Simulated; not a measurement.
Species: neutral lutetium. Configuration: [Xe] 4f14 5d2 6s1 (not the ground configuration).

All-electron calculation, scalar-relativistic Kohn-Sham, MS2 meta-GGA, spin-polarised, spherical densities, finite nucleus; open shells are filled with parallel spins first (spin-orbit coupling, left out, can overturn this in heavy ions); meta-GGA in the generalised Kohn-Sham scheme; Fermi nuclear charge, rms radius 5.37 fm. Program: a radial shooting solver on a logarithmic mesh with Libxc functionals.

Energy parts (eV):
total: -396222.80
kinetic: 432851.25
electron-nucleus: -976424.53
Hartree: 155493.56
exchange-correlation: -8143.08

Orbitals (lengths in bohr, moments of r in powers of bohr; r(max) is where P^2 peaks):
| orbital | occ. | eigenvalue (eV) | r(max) | <r^4> |
|---|---|---|---|---|
| 1s up | 1 | -63273.02 | 0.01213 | 7.068e-07 |
| 1s down | 1 | -63273.02 | 0.01213 | 7.068e-07 |
| 2s up | 1 | -10778.55 | 0.06925 | 0.0001079 |
| 2s down | 1 | -10778.52 | 0.06925 | 0.0001079 |
| 2p up | 3 | -9476.837 | 0.05662 | 0.00008349 |
| 2p down | 3 | -9476.810 | 0.05662 | 0.00008349 |
| 3s up | 1 | -2447.192 | 0.1954 | 0.004004 |
| 3s down | 1 | -2447.205 | 0.1954 | 0.004004 |
| 3p up | 3 | -2055.044 | 0.1930 | 0.004277 |
| 3p down | 3 | -2055.054 | 0.1930 | 0.004277 |
| 3d up | 5 | -1585.490 | 0.1576 | 0.003337 |
| 3d down | 5 | -1585.480 | 0.1576 | 0.003338 |
| 4s up | 1 | -488.6318 | 0.4462 | 0.09621 |
| 4s down | 1 | -488.6293 | 0.4462 | 0.09621 |
| 4p up | 3 | -359.7629 | 0.4672 | 0.1282 |
| 4p down | 3 | -359.7633 | 0.4672 | 0.1282 |
| 4d up | 5 | -191.7228 | 0.4809 | 0.1971 |
| 4d down | 5 | -191.7125 | 0.4809 | 0.1969 |
| 4f up | 7 | -8.3191 | 0.4689 | 1.745 |
| 4f down | 7 | -8.1818 | 0.4687 | 1.516 |
| 5s up | 1 | -59.9114 | 1.044 | 3.663 |
| 5s down | 1 | -59.4783 | 1.042 | 3.576 |
| 5p up | 3 | -30.7548 | 1.199 | 8.258 |
| 5p down | 3 | -30.0307 | 1.195 | 7.804 |
| 5d up | 2 | -1.6873 | 1.932 | 368.7 |
| 6s up | 1 | -4.9027 | 3.075 | 363.4 |

The highest occupied level is 5d up at -1.687 eV. The density falls to 0.001 e/bohr^3 at r = 4.95 bohr. Spin moment in Bohr magnetons: 3. The spin density at the nucleus is 41.07 e/bohr^3 (1s 0.15, 2s -0.21, 3s 0.30, 4s 0.39, 5s -5.06, 6s 45.50).

Time and hardware: the run behind this took 0.36 s on one thread (processor not recorded).
